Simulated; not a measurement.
Molecular dynamics of FGaH4Se

input.yaml

```yaml
crystal:
  periodic: [false, false, false]
  atoms:
    - { symbol: Ga, position_ang: [-0.729337, -0.683669, -0.225571] }
    - { symbol: F, position_ang: [1.006366, -1.105259, 0.480249] }
    - { symbol: H, position_ang: [-0.877335, -1.368289, -1.619136] }
    - { symbol: H, position_ang: [-1.735104, -0.507234, 0.954036] }
    - { symbol: H, position_ang: [1.285079, 0.064107, 0.177839] }
    - { symbol: Se, position_ang: [0.718798, 1.49254, -0.51419] }
    - { symbol: H, position_ang: [0.331532, 2.107704, 0.746673] }
basis:
  gaussian: { orbitals: def2-TZVP }
hamiltonian:
  xc: hf
md:
  timestep: 0.5
  n_steps: 200
  ensemble: nve
  temperature: 100.0
  initial_velocities: maxwell_boltzmann
  seed: 3189
```

Command:

```bash
$ dft run input.yaml --threads 4 --pin off --max-ram 5120MiB --backend cpu --events-out ev --progress --plain --runs-dir out
```

It starts at the highest image of a converged band, a first-order saddle point between two minima.

Output, in part (one step line in 3, the closing report, with atoms numbered from 0):

```
md step     0: t =     0.00 fs  T =   100.0 K  F+E_penalty+E_count = -120407.90885355 eV  E_kin = 0.064630 eV  conserved = -120407.84422355 eV  (33 SCF iters)
md step     3: t =     1.50 fs  T =    95.0 K  F+E_penalty+E_count = -120407.90557929 eV  E_kin = 0.061376 eV  conserved = -120407.84420325 eV  (33 SCF iters)
md step     6: t =     3.00 fs  T =    84.1 K  F+E_penalty+E_count = -120407.89851715 eV  E_kin = 0.054351 eV  conserved = -120407.84416603 eV  (33 SCF iters)
md step     9: t =     4.50 fs  T =    74.9 K  F+E_penalty+E_count = -120407.89257031 eV  E_kin = 0.048420 eV  conserved = -120407.84414995 eV  (33 SCF iters)
md step    12: t =     6.00 fs  T =    71.1 K  F+E_penalty+E_count = -120407.89010062 eV  E_kin = 0.045945 eV  conserved = -120407.84415601 eV  (32 SCF iters)
md step    15: t =     7.50 fs  T =    71.9 K  F+E_penalty+E_count = -120407.89064044 eV  E_kin = 0.046484 eV  conserved = -120407.84415676 eV  (32 SCF iters)
md step    18: t =     9.00 fs  T =    77.7 K  F+E_penalty+E_count = -120407.89438244 eV  E_kin = 0.050249 eV  conserved = -120407.84413365 eV  (31 SCF iters)
md step    21: t =    10.50 fs  T =    93.8 K  F+E_penalty+E_count = -120407.90469609 eV  E_kin = 0.060601 eV  conserved = -120407.84409551 eV  (31 SCF iters)
md step    24: t =    12.00 fs  T =   128.3 K  F+E_penalty+E_count = -120407.92702141 eV  E_kin = 0.082943 eV  conserved = -120407.84407824 eV  (31 SCF iters)
md step    27: t =    13.50 fs  T =   185.8 K  F+E_penalty+E_count = -120407.96419182 eV  E_kin = 0.120064 eV  conserved = -120407.84412798 eV  (31 SCF iters)
md step    30: t =    15.00 fs  T =   258.4 K  F+E_penalty+E_count = -120408.01121073 eV  E_kin = 0.166985 eV  conserved = -120407.84422589 eV  (31 SCF iters)
md step    33: t =    16.50 fs  T =   332.1 K  F+E_penalty+E_count = -120408.05882453 eV  E_kin = 0.214605 eV  conserved = -120407.84421927 eV  (31 SCF iters)
md step    36: t =    18.00 fs  T =   412.0 K  F+E_penalty+E_count = -120408.11035968 eV  E_kin = 0.266260 eV  conserved = -120407.84410000 eV  (31 SCF iters)
md step    39: t =    19.50 fs  T =   517.3 K  F+E_penalty+E_count = -120408.17852045 eV  E_kin = 0.334314 eV  conserved = -120407.84420627 eV  (31 SCF iters)
md step    42: t =    21.00 fs  T =   627.9 K  F+E_penalty+E_count = -120408.25024131 eV  E_kin = 0.405790 eV  conserved = -120407.84445176 eV  (31 SCF iters)
md step    45: t =    22.50 fs  T =   703.2 K  F+E_penalty+E_count = -120408.29895550 eV  E_kin = 0.454510 eV  conserved = -120407.84444590 eV  (31 SCF iters)
md step    48: t =    24.00 fs  T =   748.6 K  F+E_penalty+E_count = -120408.32813212 eV  E_kin = 0.483847 eV  conserved = -120407.84428544 eV  (31 SCF iters)
md step    51: t =    25.50 fs  T =   799.1 K  F+E_penalty+E_count = -120408.36069520 eV  E_kin = 0.516456 eV  conserved = -120407.84423924 eV  (31 SCF iters)
md step    54: t =    27.00 fs  T =   865.3 K  F+E_penalty+E_count = -120408.40363165 eV  E_kin = 0.559261 eV  conserved = -120407.84437112 eV  (31 SCF iters)
md step    57: t =    28.50 fs  T =   918.6 K  F+E_penalty+E_count = -120408.43823426 eV  E_kin = 0.593721 eV  conserved = -120407.84451354 eV  (31 SCF iters)
md step    60: t =    30.00 fs  T =   926.7 K  F+E_penalty+E_count = -120408.44335146 eV  E_kin = 0.598933 eV  conserved = -120407.84441838 eV  (32 SCF iters)
md step    63: t =    31.50 fs  T =   900.9 K  F+E_penalty+E_count = -120408.42649621 eV  E_kin = 0.582276 eV  conserved = -120407.84422036 eV  (31 SCF iters)
md step    66: t =    33.00 fs  T =   872.5 K  F+E_penalty+E_count = -120408.40821674 eV  E_kin = 0.563929 eV  conserved = -120407.84428796 eV  (32 SCF iters)
md step    69: t =    34.50 fs  T =   833.2 K  F+E_penalty+E_count = -120408.38290329 eV  E_kin = 0.538512 eV  conserved = -120407.84439135 eV  (31 SCF iters)
md step    72: t =    36.00 fs  T =   769.5 K  F+E_penalty+E_count = -120408.34158801 eV  E_kin = 0.497323 eV  conserved = -120407.84426465 eV  (32 SCF iters)
md step    75: t =    37.50 fs  T =   707.7 K  F+E_penalty+E_count = -120408.30150892 eV  E_kin = 0.457401 eV  conserved = -120407.84410832 eV  (31 SCF iters)
md step    78: t =    39.00 fs  T =   679.5 K  F+E_penalty+E_count = -120408.28331500 eV  E_kin = 0.439183 eV  conserved = -120407.84413175 eV  (32 SCF iters)
md step    81: t =    40.50 fs  T =   680.1 K  F+E_penalty+E_count = -120408.28383030 eV  E_kin = 0.439536 eV  conserved = -120407.84429436 eV  (31 SCF iters)
md step    84: t =    42.00 fs  T =   677.7 K  F+E_penalty+E_count = -120408.28234675 eV  E_kin = 0.438016 eV  conserved = -120407.84433104 eV  (32 SCF iters)
md step    87: t =    43.50 fs  T =   667.5 K  F+E_penalty+E_count = -120408.27549227 eV  E_kin = 0.431388 eV  conserved = -120407.84410424 eV  (31 SCF iters)
md step    90: t =    45.00 fs  T =   690.5 K  F+E_penalty+E_count = -120408.29032790 eV  E_kin = 0.446297 eV  conserved = -120407.84403137 eV  (33 SCF iters)
md step    93: t =    46.50 fs  T =   759.0 K  F+E_penalty+E_count = -120408.33485100 eV  E_kin = 0.490566 eV  conserved = -120407.84428474 eV  (33 SCF iters)
md step    96: t =    48.00 fs  T =   827.3 K  F+E_penalty+E_count = -120408.37904762 eV  E_kin = 0.534660 eV  conserved = -120407.84438732 eV  (33 SCF iters)
md step    99: t =    49.50 fs  T =   872.7 K  F+E_penalty+E_count = -120408.40831197 eV  E_kin = 0.564057 eV  conserved = -120407.84425448 eV  (33 SCF iters)
md step   102: t =    51.00 fs  T =   918.1 K  F+E_penalty+E_count = -120408.43753740 eV  E_kin = 0.593367 eV  conserved = -120407.84417078 eV  (33 SCF iters)
md step   105: t =    52.50 fs  T =   978.8 K  F+E_penalty+E_count = -120408.47687724 eV  E_kin = 0.632602 eV  conserved = -120407.84427569 eV  (33 SCF iters)
md step   108: t =    54.00 fs  T =  1033.9 K  F+E_penalty+E_count = -120408.51261691 eV  E_kin = 0.668183 eV  conserved = -120407.84443404 eV  (32 SCF iters)
md step   111: t =    55.50 fs  T =  1054.0 K  F+E_penalty+E_count = -120408.52558319 eV  E_kin = 0.681215 eV  conserved = -120407.84436776 eV  (32 SCF iters)
md step   114: t =    57.00 fs  T =  1052.2 K  F+E_penalty+E_count = -120408.52419609 eV  E_kin = 0.680019 eV  conserved = -120407.84417734 eV  (32 SCF iters)
md step   117: t =    58.50 fs  T =  1060.5 K  F+E_penalty+E_count = -120408.52970037 eV  E_kin = 0.685423 eV  conserved = -120407.84427696 eV  (32 SCF iters)
md step   120: t =    60.00 fs  T =  1062.6 K  F+E_penalty+E_count = -120408.53122291 eV  E_kin = 0.686791 eV  conserved = -120407.84443235 eV  (33 SCF iters)
md step   123: t =    61.50 fs  T =  1031.7 K  F+E_penalty+E_count = -120408.51111847 eV  E_kin = 0.666801 eV  conserved = -120407.84431776 eV  (33 SCF iters)
md step   126: t =    63.00 fs  T =   989.0 K  F+E_penalty+E_count = -120408.48336336 eV  E_kin = 0.639221 eV  conserved = -120407.84414285 eV  (33 SCF iters)
md step   129: t =    64.50 fs  T =   969.6 K  F+E_penalty+E_count = -120408.47076915 eV  E_kin = 0.626628 eV  conserved = -120407.84414073 eV  (33 SCF iters)
md step   132: t =    66.00 fs  T =   974.3 K  F+E_penalty+E_count = -120408.47395011 eV  E_kin = 0.629664 eV  conserved = -120407.84428614 eV  (33 SCF iters)
md step   135: t =    67.50 fs  T =   974.2 K  F+E_penalty+E_count = -120408.47395558 eV  E_kin = 0.629608 eV  conserved = -120407.84434755 eV  (33 SCF iters)
md step   138: t =    69.00 fs  T =   957.1 K  F+E_penalty+E_count = -120408.46273523 eV  E_kin = 0.618567 eV  conserved = -120407.84416823 eV  (34 SCF iters)
md step   141: t =    70.50 fs  T =   953.3 K  F+E_penalty+E_count = -120408.46021289 eV  E_kin = 0.616143 eV  conserved = -120407.84406961 eV  (33 SCF iters)
md step   144: t =    72.00 fs  T =   978.5 K  F+E_penalty+E_count = -120408.47666199 eV  E_kin = 0.632386 eV  conserved = -120407.84427604 eV  (33 SCF iters)
md step   147: t =    73.50 fs  T =   997.5 K  F+E_penalty+E_count = -120408.48905575 eV  E_kin = 0.644673 eV  conserved = -120407.84438229 eV  (33 SCF iters)
md step   150: t =    75.00 fs  T =   992.0 K  F+E_penalty+E_count = -120408.48534772 eV  E_kin = 0.641107 eV  conserved = -120407.84424045 eV  (34 SCF iters)
md step   153: t =    76.50 fs  T =   989.5 K  F+E_penalty+E_count = -120408.48360060 eV  E_kin = 0.639484 eV  conserved = -120407.84411634 eV  (33 SCF iters)
md step   156: t =    78.00 fs  T =  1014.6 K  F+E_penalty+E_count = -120408.49993520 eV  E_kin = 0.655740 eV  conserved = -120407.84419565 eV  (55 SCF iters)
md step   159: t =    79.50 fs  T =  1050.7 K  F+E_penalty+E_count = -120408.52349894 eV  E_kin = 0.679099 eV  conserved = -120407.84440008 eV  (33 SCF iters)
md step   162: t =    81.00 fs  T =  1057.3 K  F+E_penalty+E_count = -120408.52778907 eV  E_kin = 0.683347 eV  conserved = -120407.84444187 eV  (32 SCF iters)
md step   165: t =    82.50 fs  T =  1026.4 K  F+E_penalty+E_count = -120408.50759031 eV  E_kin = 0.663356 eV  conserved = -120407.84423466 eV  (32 SCF iters)
md step   168: t =    84.00 fs  T =   994.3 K  F+E_penalty+E_count = -120408.48682358 eV  E_kin = 0.642639 eV  conserved = -120407.84418455 eV  (33 SCF iters)
md step   171: t =    85.50 fs  T =   971.0 K  F+E_penalty+E_count = -120408.47191016 eV  E_kin = 0.627548 eV  conserved = -120407.84436248 eV  (33 SCF iters)
md step   174: t =    87.00 fs  T =   926.5 K  F+E_penalty+E_count = -120408.44313798 eV  E_kin = 0.598767 eV  conserved = -120407.84437125 eV  (32 SCF iters)
md step   177: t =    88.50 fs  T =   858.6 K  F+E_penalty+E_count = -120408.39911511 eV  E_kin = 0.554911 eV  conserved = -120407.84420395 eV  (32 SCF iters)
md step   180: t =    90.00 fs  T =   799.5 K  F+E_penalty+E_count = -120408.36084448 eV  E_kin = 0.516744 eV  conserved = -120407.84410018 eV  (33 SCF iters)
md step   183: t =    91.50 fs  T =   770.5 K  F+E_penalty+E_count = -120408.34214481 eV  E_kin = 0.497987 eV  conserved = -120407.84415774 eV  (32 SCF iters)
md step   186: t =    93.00 fs  T =   760.9 K  F+E_penalty+E_count = -120408.33602092 eV  E_kin = 0.491754 eV  conserved = -120407.84426671 eV  (33 SCF iters)
md step   189: t =    94.50 fs  T =   751.6 K  F+E_penalty+E_count = -120408.32997769 eV  E_kin = 0.485771 eV  conserved = -120407.84420647 eV  (32 SCF iters)
md step   192: t =    96.00 fs  T =   755.8 K  F+E_penalty+E_count = -120408.33249996 eV  E_kin = 0.488449 eV  conserved = -120407.84405107 eV  (32 SCF iters)
md step   195: t =    97.50 fs  T =   799.6 K  F+E_penalty+E_count = -120408.36093886 eV  E_kin = 0.516766 eV  conserved = -120407.84417323 eV  (32 SCF iters)
md step   198: t =    99.00 fs  T =   859.9 K  F+E_penalty+E_count = -120408.40013140 eV  E_kin = 0.555734 eV  conserved = -120407.84439706 eV  (32 SCF iters)
md step   200: t =   100.00 fs  T =   886.5 K  F+E_penalty+E_count = -120408.41736682 eV  E_kin = 0.572965 eV  conserved = -120407.84440134 eV  (55 SCF iters)
Total energy: -120408.41736682 eV, -4424.9277224740 hartree
Atom 0 at    -0.637726    -0.907873    -0.116668 Å, force    -1.332438     0.845130    -1.234134 eV/Å
Atom 1 at     0.406894    -2.050649     0.587561 Å, force     1.045662    -0.792141     0.716144 eV/Å
Atom 2 at    -0.653744    -0.938932    -1.696246 Å, force    -0.016494    -0.135802     0.210727 eV/Å
Atom 3 at    -1.644888    -0.173258     0.819468 Å, force    -0.009932    -0.041980     0.171825 eV/Å
Atom 4 at     1.578113     0.886621     0.075818 Å, force     0.059640     0.310786    -0.070422 eV/Å
Atom 5 at     0.774833     1.892589    -0.630374 Å, force     0.143242    -0.101847     0.340729 eV/Å
Atom 6 at     0.296573     2.506847     0.607405 Å, force     0.110319    -0.084146    -0.134869 eV/Å
Dipole moment:    -0.064499     0.563214    -0.011685 e Å
```

The run went to its last step. The conserved energy stayed within 0.042 meV per atom of its start (net change -0.025 meV per atom), so the integration is sound. The kinetic energy rose, since the run started high on the potential surface and went downhill. It ends in pieces (FGaH2 + H2Se), so much of that is their flight and rotation, not heat. A run of 0.1 ps of so small a system gives no equilibrium averages. The orbitals stay closed-shell, which can raise the energy where a bond breaks towards radicals; this wasn't checked here.

Between its relaxed ends the band would form F2–H5 and break Ga1–F2, H5–Se6. These pairs go: F2–H5 1.24 → 3.20 Å, Ga1–F2 1.92 → 1.70 Å, H5–Se6 1.69 → 1.47 Å. In the last frame they stand as before the step (other bonds may differ from the relaxed reactants and products). Also parted: Ga1–Se6 2.63 → 3.18 Å. It ends as FGaH2 + H2Se. Pairs count as bonded within 1.25 times the sum of covalent radii (0.12 Å more for H–H).

Last frame:

```xyz
7
Properties=species:S:1:pos:R:3
Ga -0.638 -0.908 -0.117
F 0.407 -2.051 0.588
H -0.654 -0.939 -1.696
H -1.645 -0.173 0.820
H 1.578 0.887 0.076
Se 0.775 1.893 -0.630
H 0.297 2.507 0.607
```

The run took 7.9 min on 4 threads of Arm Neoverse N1, on a shared host, peak memory 0.47 GiB.
